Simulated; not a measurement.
Fl, configuration [Rn] 5f14 6d8 7s2 7p4 (a chosen configuration; the ground configuration is not known).

Method: Dirac Kohn-Sham, PBE, spin-unpolarised, spherical densities, point nucleus; open shells are shared between the two j in proportion to 2j + 1; computed with a radial shooting solver on a logarithmic mesh with Libxc functionals.

Energy parts (Ry):
| part | energy |
|---|---|
| total | -99920.5663 |
| kinetic | 150533.8004 |
| electron-nucleus | -284181.4010 |
| Hartree | 35193.8827 |
| exchange-correlation | -1466.8483 |

Orbitals (lengths in bohr, moments of r in powers of bohr):
| orbital | occ. | eigenvalue (Ry) | <r^4> |
|---|---|---|---|
| 1s1/2 | 2 | -14919.12 | 5.371e-08 |
| 2s1/2 | 2 | -3061.107 | 6.359e-06 |
| 2p1/2 | 2 | -2963.699 | 3.332e-06 |
| 2p3/2 | 4 | -2073.814 | 0.00001082 |
| 3s1/2 | 2 | -823.2825 | 0.0002323 |
| 3p1/2 | 2 | -780.8293 | 0.0001889 |
| 3p3/2 | 4 | -564.7499 | 0.0004407 |
| 3d3/2 | 4 | -506.9614 | 0.0002638 |
| 3d5/2 | 6 | -471.2845 | 0.0003249 |
| 4s1/2 | 2 | -237.7324 | 0.004369 |
| 4p1/2 | 2 | -217.8639 | 0.004239 |
| 4p3/2 | 4 | -155.9339 | 0.008748 |
| 4d3/2 | 4 | -127.7163 | 0.008225 |
| 4d5/2 | 6 | -118.0205 | 0.009738 |
| 4f5/2 | 6 | -81.04057 | 0.007850 |
| 4f7/2 | 8 | -78.17166 | 0.008489 |
| 5s1/2 | 2 | -63.33404 | 0.06259 |
| 5p1/2 | 2 | -54.59269 | 0.06868 |
| 5p3/2 | 4 | -36.64541 | 0.1400 |
| 5d3/2 | 4 | -24.69257 | 0.1819 |
| 5d5/2 | 6 | -22.21067 | 0.2170 |
| 5f5/2 | 6 | -8.03270 | 0.4311 |
| 5f7/2 | 8 | -7.49091 | 0.4744 |
| 6s1/2 | 2 | -12.59651 | 1.030 |
| 6p1/2 | 2 | -9.41245 | 1.356 |
| 6p3/2 | 4 | -5.46321 | 3.204 |
| 6d3/2 | 3.2 | -1.90164 | 8.747 |
| 6d5/2 | 4.8 | -1.55624 | 11.55 |
| 7s1/2 | 2 | -1.44451 | 33.37 |
| 7p1/2 | 1.33333 | -0.71110 | 75.99 |
| 7p3/2 | 2.66667 | -0.29647 | 313.6 |

The highest occupied level is 7p3/2 at -4.034 eV. The density falls to 0.001 e/bohr^3 at r = 5.01 bohr. Summed over all electrons, <r^2> = 100.9 bohr^2, which gives a Langevin (diamagnetic) susceptibility term of -79.9 x 10^-6 cm^3/mol.

Cost: the run behind this took 0.25 s (wall time) on one thread (processor not recorded).
